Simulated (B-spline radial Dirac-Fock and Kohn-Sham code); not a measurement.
# Scattering functions of Cf⁷⁰⁺

System: californium as Cf⁷⁰⁺ in the configuration 1s2 2s2 2p6 3s2 3p6 3d10.

Calculated with a radial B-spline solver, using Dirac-Fock densities. f₀ is the Fourier transform of the spherical electron density, S the Waller-Hartree incoherent function, and s = sin θ/λ. The electron scattering factor follows from the Mott-Bethe formula f_e = 0.023934 Å⁻¹·(Z − f₀)/s².

| s (Å⁻¹) | f₀ | S | f_e (Å) |
| --- | --- | --- | --- |
| 0 | 28.000 | 0.000 | – |
| 0.05 | 27.993 | 0.006 | 670.217 |
| 0.1 | 27.973 | 0.023 | 167.603 |
| 0.15 | 27.939 | 0.051 | 74.526 |
| 0.2 | 27.892 | 0.091 | 41.949 |
| 0.25 | 27.832 | 0.142 | 26.871 |
| 0.3 | 27.758 | 0.205 | 18.680 |
| 0.35 | 27.671 | 0.278 | 13.741 |
| 0.4 | 27.572 | 0.361 | 10.535 |
| 0.45 | 27.460 | 0.456 | 8.337 |
| 0.5 | 27.335 | 0.560 | 6.765 |
| 0.6 | 27.049 | 0.799 | 4.717 |
| 0.7 | 26.716 | 1.076 | 3.482 |
| 0.8 | 26.339 | 1.388 | 2.680 |
| 0.9 | 25.921 | 1.732 | 2.130 |
| 1 | 25.464 | 2.106 | 1.736 |
| 1.1 | 24.972 | 2.505 | 1.445 |
| 1.2 | 24.448 | 2.927 | 1.223 |
| 1.4 | 23.318 | 3.825 | 0.912 |
| 1.6 | 22.104 | 4.775 | 0.710 |
| 1.8 | 20.834 | 5.753 | 0.570 |
| 2 | 19.538 | 6.738 | 0.469 |
| 2.5 | 16.343 | 9.127 | 0.313 |
| 3 | 13.454 | 11.297 | 0.225 |
| 3.5 | 11.050 | 13.196 | 0.170 |
| 4 | 9.179 | 14.841 | 0.133 |
| 5 | 6.809 | 17.511 | 0.087 |
| 6 | 5.601 | 19.555 | 0.061 |

f₀ starts at the number of electrons, 28, and has fallen to half at s ≈ 2.91 Å⁻¹. The sum of ⟨r²⟩ over the electrons is 0.3668 bohr². For an ion f_e diverges as s goes to zero, because of the net charge.
